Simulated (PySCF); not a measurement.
# Th⁸⁹⁺ (thorium, charge +89) across methods

1s1, 2S determinant. All numbers are calculated (PySCF 2.14, scalar relativity by spin-free X2C-1e, in an uncontracted even-tempered set (16 s from 320 bohr⁻², ratio 2.2; 7 p from 480 bohr⁻², ratio 2.4; 4 d from 1400 bohr⁻², ratio 2.4; 3 f from 2200 bohr⁻², ratio 2.4; 3 g from 3300 bohr⁻², ratio 2.4)).

| method | E (hartree) | mean ε 1s α (eV) | Σ⟨r²⟩ (bohr²) | ⟨S²⟩ |
| --- | --- | --- | --- | --- |
| LDA | -4607.55 | -124657.9 | 0.0002436 | 0.750 |
| PBE | -4612.94 | -124781.3 | 0.0002432 | 0.750 |
| PBE0 | -4612.72 | -124961.1 | 0.0002432 | 0.750 |
| UHF | -4612.04965 | -125500.3 | 0.0002430 | 0.750 |
| M06 | -4613.41 | -124991.3 | 0.0002431 | 0.750 |
| PW91 | -4613.05 | -124787.7 | 0.0002432 | 0.750 |
| r2SCAN | -4612.87 | -124856.9 | 0.0002431 | 0.750 |

For one electron the Hartree and exchange-correlation energies should cancel; what remains is the self-interaction error.
